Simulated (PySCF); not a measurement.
A parent and its derivatives

Computed, not measured: PySCF 2.14.0, density-fitted response routines, TDDFT CAM-B3LYP/def2-SVPD, vertical, gas phase, core orbitals frozen in the response. Geometries: PBE0-D3(BJ)/def2-SVP; one conformer of each isolated species. Triplets are in the Tamm–Dancoff approximation. 'Strongest' means the level of largest summed f among the lowest 10 singlets; it needn't be the same kind of state in each. Relativistic effects are left out although some hold elements past zinc.

Parent: `P(P)(F)F`, with lowest singlet excitation energy 5.22 eV, oscillator strength of the strongest level 0.34, mean static polarisability 55.1 au, HOMO–LUMO gap 8.90 eV, energy of the strongest computed level 5.98 eV. Its spectrum: 238 nm (f 0.014); 207 nm (f 0.336); 188 nm (f 0.012); 186 nm (f 0.007); 173 nm (f 0.111).

Shifts from the parent:

```tsv
change	SMILES	Δ S1 (eV)	Δ f (strongest)	Δ α (au)	Δ gap (eV)	Δ strongest (eV)
PH2 replaced by SiH3	FP(F)[SiH3]	-0.37	-0.14	+1.6	-0.06	+0.76
PH2 replaced by F	FP(F)F	+2.87	+0.03	-29.1	+2.64	+2.11
PH2 replaced by SiMe3	C[Si](C)(C)P(F)F	-0.66	-0.06	+34.1	-0.41	+1.52
PH2 replaced by Br	FP(F)Br	+0.93	-0.12	-6.7	+0.66	+2.80
```

Problem. Predict the same shifts for this change: PH2 replaced by GeH3 (`F[P](F)[GeH3]`).

Solution. Δ lowest singlet excitation energy -0.35 eV, Δ oscillator strength of the strongest level -0.11, Δ mean static polarisability +5.7 au, Δ HOMO–LUMO gap -0.09 eV, Δ energy of the strongest computed level +0.98 eV. Spectrum: 4.87 eV (f 0.004); 5.61 eV (f 0.127); 6.73 eV (f 0.203); 6.97 eV (f 0.222); 7.73 eV (f 0.003). S1 falls most with PH2 replaced by SiMe3 (-0.66 eV), and it rises most with PH2 replaced by F (+2.87 eV). S1 is simply the lowest singlet of each species and needn't be the same kind of state throughout. Over these 5 changes the shifts of S1 and of the HOMO–LUMO gap correlate with r = 0.99.

Without π bonds the low states may be Rydberg-like; a valence basis with one diffuse set may place them up to an eV too high.

Timing: 6 timed runs behind this (TDDFT CAM-B3LYP/def2-SVPD; inputs of 4 to 16 atoms) needed 6.2 s to 2 min of wall time each (median 20 s), on one thread of various AMD EPYC and Arm Neoverse processors. The hosts were shared with other jobs, which can slow a run.
